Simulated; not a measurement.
Program: an electronic-structure code. Geometries: PBE0-D4/def2-TZVP. ΔE: electronic, gas phase. CCSD(T)/CBS adds triple-zeta CCSD(T) − MP2 to the extrapolated MP2 energy (def2 sets, frozen cores). DFT in def2-TZVPP. For Se outer-core shells are correlated without core-valence functions, which leaves a few kJ/mol of doubt a bond. Scalar relativity is left out up to krypton. One conformer a species, not always the lowest.

Reaction (redistribution): `BBC[SiH3]` + `CC(O)[SeH]` → `BC(C)[SeH]` + `OBC[SiH3]`

| level | ΔE (eV) | difference from CCSD(T)/CBS |
| --- | --- | --- |
| PBE-D4 | -2.28 | 0.16 |
| ωB97X-V | -2.36 | 0.08 |
| ωB97M-V | -2.44 | 0.00 |
| B2PLYP | -2.45 | -0.01 |
| PBE | -2.28 | 0.16 |
| r2SCAN | -2.36 | 0.08 |
| PBE0 | -2.35 | 0.09 |
| HF/def2-TZVPP | -2.47 | -0.03 |
| MP2/def2-TZVPP | -2.56 | -0.12 |
| SCS-MP2/def2-TZVPP | -2.52 | -0.08 |
| CCSD/def2-TZVPP | -2.45 | -0.01 |
| HF/def2-QZVPP | -2.47 | -0.03 |
| MP2/def2-QZVPP | -2.56 | -0.12 |
| SCS-MP2/def2-QZVPP | -2.51 | -0.07 |
| HF/CBS(def2) | -2.47 | -0.03 |
| CCSD/CBS(def2) | -2.44 | 0.00 |
| CCSD(T)/CBS | -2.44 | 0 |

Largest T1 diagnostic among the species: 0.012.

From PBE to PBE0 (25 % exact exchange), in def2-TZVPP and without D4, ΔE moves by −0.07 eV.

CCSD(T)/CBS has its own doubt, a few kJ/mol and more with outer-core shells, so smaller differences from it don't rank the levels.

Wall times of runs on species here (10 to 12 atoms): PBE-D4/def2-TZVPP single point (4 runs), 1.9 to 4.3 s each on 2 to 4 threads; PBE0-D4/def2-TZVP vibrational analysis (2 runs), 3.4 to 3.5 min each on 2 threads. They ran on various Arm Neoverse and Intel Xeon processors. The hosts were shared, and the program was a development build.
